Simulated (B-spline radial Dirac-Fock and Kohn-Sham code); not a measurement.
# 2p1/2 emission of Hs⁴⁺

System: hassium as Hs⁴⁺, [Rn] 5f14 6d4 (predicted ground configuration).

Input file task.json (cfg lists n, l and occupation; rrms is the nuclear radius in fm):

```json
{"items": [{
  "Z": 108,
  "q": 4,
  "cfg": [[1, 0, 2], [2, 0, 2], [2, 1, 6], [3, 0, 2], [3, 1, 6], [3, 2, 10], [4, 0, 2], [4, 1, 6], [4, 2, 10], [4, 3, 14], [5, 0, 2], [5, 1, 6], [5, 2, 10], [5, 3, 14], [6, 0, 2], [6, 1, 6], [6, 2, 4]],
  "A": 269,
  "rrms": 5.9666,
  "do": ["binding", "quiet", "decay"],
  "holes": ["K", "L1", "L2", "L3", "M1", "M2", "M3", "M4", "M5", "N1", "N2", "N3", "N4", "N5", "N6", "N7"]
}]}
```

Run with: `python xray_run.py task.json out`

These are calculated numbers from a B-spline atomic structure program; the model is independent-particle radiative and Coulomb Auger rates from relativistic LDA hole-state orbitals, with Dirac-Fock energies.

```csv
line,multipole,energy (eV),width (meV),share (%)
L2-L3,M1,8717.5,3.54,0.0375
Lη (L2-M1),E1,24411.4,208,2.21
L2-M3,E2,27007.4,14.0,0.149
Lβ1 (L2-M4),E1,27753.4,6870,72.9
L2-M5,M2,28126.0,2.10,0.0223
Lγ5 (L2-N1),E1,31074.5,60.3,0.639
L2-N3,E2,31903.8,4.77,0.0506
Lγ1 (L2-N4),E1,32265.8,1770,18.8
L2-N6,E2,32842.9,15.8,0.168
L2-O1,E1,33044.9,17.8,0.189
Lγ6 (L2-O4),E1,33461.2,431,4.57
L2-P1,E1,33598.5,4.11,0.0436
L2-O6,E2,33662.5,3.24,0.0344
L2-P4,E1,33708.7,22.2,0.235
```

The listed lines hold 100.0 % of the radiative rate. The radiative width is 9.43 eV in the length form and 9.71 eV in the velocity form; the two differ because the transition energies are not eigenvalue differences of the potential that gave the orbitals.
